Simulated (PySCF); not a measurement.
# A survey of ²⁹Si NMR shifts

All values are calculated (PySCF 2.14.0 with density-fitted response routines): geometry from GFN2-xTB, σ from GIAO-PBE0/pcSseg-1. Non-relativistic, a single conformation, gas phase, equivalent nuclei averaged.

Shieldings were converted by a linear fit to measured shifts: ²⁹Si: δ = 279.94 − 0.822σ (rms 8.9 ppm, 72 shifts, 25.8 ppm with the 6 outliers that the fit left out vs TMS, solution or neat liquid). A few per cent of atoms miss by over 2 rms, more outside the fitted compound classes.

Q: Give the ²⁹Si shifts of `C[C@@H](Cl)[Si@@H](P)C#C[SiH3]`, `C=C1[C@@H](Cl)[SiH2]C[Si@@H]1P`, `C[SiH2][C@@]1(Cl)C=C[Si@@H]1P`, `C#C[C@@H]([SiH3])[SiH2]/C=C\CF`, `C[C@@H](Cl)[Si@H](P)C#C[SiH3]`, `C#C[C@@H](C)[C@@H]1C[Si@H]1F`, `C#CCC[Si@H](P)[SiH2]Cl`, `C#C[C@@H](C)[C@@H]1C[Si@@H]1F`.

A: 
```json
{"compound": "[CH3:1][C@@H:2]([Cl:3])[Si@@H:4]([PH2:5])[C:6]#[C:7][SiH3:8]", "environment": "Si4: silicon bonded to 2 C, P, H", "δ (ppm)": "-39.3"}
{"compound": "[CH3:1][C@@H:2]([Cl:3])[Si@@H:4]([PH2:5])[C:6]#[C:7][SiH3:8]", "environment": "Si8: silicon bonded to C, 3 H", "δ (ppm)": "-88.4"}
{"compound": "[CH2:1]=[C:2]1[C@@H:3]([Cl:4])[SiH2:5][CH2:6][Si@@H:7]1[PH2:8]", "environment": "Si7: silicon bonded to 2 C, P, H, in a 5-membered ring", "δ (ppm)": "-21.5"}
{"compound": "[CH2:1]=[C:2]1[C@@H:3]([Cl:4])[SiH2:5][CH2:6][Si@@H:7]1[PH2:8]", "environment": "Si5: silicon bonded to 2 C, 2 H, in a 5-membered ring", "δ (ppm)": "-24.8"}
{"compound": "[CH3:1][SiH2:2][C@@:3]1([Cl:4])[CH:5]=[CH:6][Si@@H:7]1[PH2:8]", "environment": "Si7: silicon bonded to 2 C, P, H, in a 4-membered ring", "δ (ppm)": "-1.8"}
{"compound": "[CH3:1][SiH2:2][C@@:3]1([Cl:4])[CH:5]=[CH:6][Si@@H:7]1[PH2:8]", "environment": "Si2: silicon bonded to 2 C, 2 H", "δ (ppm)": "-37.7"}
{"compound": "[CH:1]#[C:2][C@@H:3]([SiH3:4])[SiH2:5]/[CH:6]=[CH:7]\\[CH2:8][F:9]", "environment": "Si5: silicon bonded to 2 C, 2 H", "δ (ppm)": "-44.0"}
{"compound": "[CH:1]#[C:2][C@@H:3]([SiH3:4])[SiH2:5]/[CH:6]=[CH:7]\\[CH2:8][F:9]", "environment": "Si4: silicon bonded to C, 3 H", "δ (ppm)": "-62.0"}
{"compound": "[CH3:1][C@@H:2]([Cl:3])[Si@H:4]([PH2:5])[C:6]#[C:7][SiH3:8]", "environment": "Si4: silicon bonded to 2 C, P, H", "δ (ppm)": "-38.8"}
{"compound": "[CH3:1][C@@H:2]([Cl:3])[Si@H:4]([PH2:5])[C:6]#[C:7][SiH3:8]", "environment": "Si8: silicon bonded to C, 3 H", "δ (ppm)": "-88.4"}
{"compound": "C#C[C@@H](C)[C@@H]1C[Si@H]1F", "environment": "silicon bonded to 2 C, F, H, in a 3-membered ring", "δ (ppm)": "-40.2"}
{"compound": "[CH:1]#[C:2][CH2:3][CH2:4][Si@H:5]([PH2:6])[SiH2:7][Cl:8]", "environment": "Si7: silicon bonded to Cl, Si, 2 H", "δ (ppm)": "-30.0"}
{"compound": "[CH:1]#[C:2][CH2:3][CH2:4][Si@H:5]([PH2:6])[SiH2:7][Cl:8]", "environment": "Si5: silicon bonded to C, P, Si, H", "δ (ppm)": "-43.0"}
{"compound": "C#C[C@@H](C)[C@@H]1C[Si@@H]1F", "environment": "silicon bonded to 2 C, F, H, in a 3-membered ring", "δ (ppm)": "-39.8"}
```

Q: Order these by ²⁹Si shift, lowest first.
A. CC#C[C@H]1C[Si@H](F)C1
B. C#C[C@@H]1C[SiH2][C@H](F)C1
C. O=C/C=C(\F)[SiH3]
D. C#C/C(C)=C(\[SiH3])CF

A: D (-80.0 ppm, silicon bonded to C, 3 H), C (-69.4 ppm, silicon bonded to C, 3 H), B (-35.0 ppm, silicon bonded to 2 C, 2 H, in a 5-membered ring), A (17.3 ppm, silicon bonded to 2 C, F, H, in a 4-membered ring).

Time and hardware: 12 timed runs behind this (PBE0/pcSseg-1 NMR shielding; inputs of 11 to 20 atoms) needed 28 to 85 s of wall time each (median 58 s), on one thread of Arm Neoverse N1 or Arm Neoverse V1. The hosts were shared with other jobs.
